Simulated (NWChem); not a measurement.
System: AlPH$_{6}$O$_{3}$; SMILES of its parts P.[OH][Al]([OH])[OH]

NWChem input:

```
start job
memory heap 200 mb stack 900 mb global 1100 mb
geometry units angstroms noautosym nocenter noautoz
  Al     0.012719    -0.695335    -0.115223
  O      1.484593    -1.021631     0.734967
  H      2.243040    -1.304346     0.208275
  O      0.047854    -0.703817    -1.845621
  H     -0.745098    -1.016193    -2.299765
  O     -1.485352    -1.052208     0.674775
  H     -1.437042    -1.522249     1.516987
  P     -0.019098     1.850999     0.217305
  H      1.003258     2.633751    -0.363059
  H      0.043691     2.374842     1.527423
  H     -1.128929     2.592472    -0.244459
end
basis spherical
  Al library def2-svp
  O library def2-svp
  H library def2-svp
  P library def2-svp
end
dft
  xc b3lyp
  iterations 150
  mulliken
end
task dft energy
esp
  recalculate
  probe 0.07
  range 0.3
  factor 1.0
  spacing 0.02
end
task esp
```

All runs use the structure optimised with B3LYP/6-31G* (spherical d).

Atomic charges in e: unrestrained fits to the electrostatic potential beside Mulliken populations; buried atoms are poorly determined by the fit.

Atoms are numbered as in the input.

Problem. What results follow from this input? (B3LYP/def2-SVP.) Quantities: ESP Al1; Mulliken Al1; ESP O2; Mulliken O2; ESP O4; Mulliken O4; ESP O6; Mulliken O6; ESP P8; Mulliken P8; relative RMS misfit of the potential (%).

Solution. 
* **ESP Al1**: 1.09
* **Mulliken Al1**: 0.76
* **ESP O2**: -0.85
* **Mulliken O2**: -0.49
* **ESP O4**: -0.85
* **Mulliken O4**: -0.49
* **ESP O6**: -0.85
* **Mulliken O6**: -0.49
* **ESP P8**: 0.19
* **Mulliken P8**: 0.12
* **relative RMS misfit of the potential (%)**: 16
